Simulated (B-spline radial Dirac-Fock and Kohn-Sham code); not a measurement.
At⁶²⁺: eigenvalues, ΔSCF and the reference

System: At⁶²⁺ in the configuration [Ar] 3d5.

The density-functional columns are spherical, spin-unpolarised Dirac-Kohn-Sham results without Breit or QED terms: −ε is minus the orbital energy of the initial state and ΔSCF the difference of two total energies. The reference in the last column comes from ΔSCF Dirac-Fock with Breit, self-energy and vacuum polarisation, finite nucleus, configuration average. All numbers are from an atomic code on a B-spline grid, in eV; a selection of levels is shown. The Kohn-Sham columns are given as differences from the reference. For the 1s level of heavy atoms much of the gap between ΔSCF and the reference is the Breit and QED part, -559.7 eV here; for other levels the error of the functional can be larger.

| level | LDA −ε − DF | LDA ΔSCF − DF | Dirac-Fock |
| --- | --- | --- | --- |
| K | -177.1 | +553.0 | 100202.8 |
| L1 | -204.9 | -30.6 | 21838.7 |
| L2 | -143.6 | +71.3 | 21162.0 |
| L3 | -167.7 | +14.5 | 18562.3 |
| M1 | -104.7 | -31.8 | 8223.7 |
| M2 | -72.8 | +4.9 | 7937.5 |
| M3 | -76.6 | -5.7 | 7285.5 |
| M4,5 | -75.5 | +5.8 | 6820.9 |

Values without a named source are computed, but for edge energies of neutral atoms, which are taken from tables.
